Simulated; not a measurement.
The numbers below are computed, except where a source is named.
Mo III, 40 electrons, occupied as [Kr] 4d4. Code: a radial shooting solver on a logarithmic mesh with Libxc functionals. Model: Dirac Kohn-Sham, BP86, spin-unpolarised, spherical densities, finite nucleus; open shells fill j = l - 1/2 first; Fermi nuclear charge, rms radius 4.4091 fm.

Radial electron density D(r) = 4 pi r^2 rho(r):

r (bohr),D(r) (e/bohr)
0.002821,5.160
0.003232,6.457
0.003732,8.144
0.00431,10.20
0.004978,12.69
0.005703,15.47
0.006587,18.90
0.007607,22.82
0.008785,27.20
0.01006,31.67
0.01162,36.59
0.01342,41.46
0.0155,45.96
0.01776,49.52
0.02051,52.20
0.02369,53.47
0.02736,53.18
0.0316,51.52
0.0362,49.16
0.04181,46.68
0.04828,45.28
0.05576,45.95
0.06388,48.90
0.07378,54.10
0.0852,60.02
0.0984,64.49
0.1127,65.50
0.1302,62.18
0.1504,55.19
0.1736,47.28
0.1989,42.06
0.2298,41.10
0.2653,44.39
0.3064,48.70
0.3511,49.95
0.4055,45.84
0.4683,36.77
0.5408,26.01
0.6245,17.29
0.7155,12.74
0.8264,11.36
0.9543,11.54
1.102,11.32
1.263,9.987
1.458,7.696
1.684,5.252
1.945,3.236
2.228,1.898
2.574,1.006
2.972,0.4922
3.432,0.2159
3.933,0.08656
4.542,0.02751
5.245,0.007081
6.057,0.001416
6.94,0.0002342

D(r) has 4 maxima, at r = 0.0249, 0.109, 0.340, 1.00 bohr, and minima at 0.0499, 0.219, 0.846 bohr, inside which lie 2.06, 11.08, 29.32 electrons.

Run time: the calculation behind this took 0.11 s of wall time on one thread (processor not recorded).
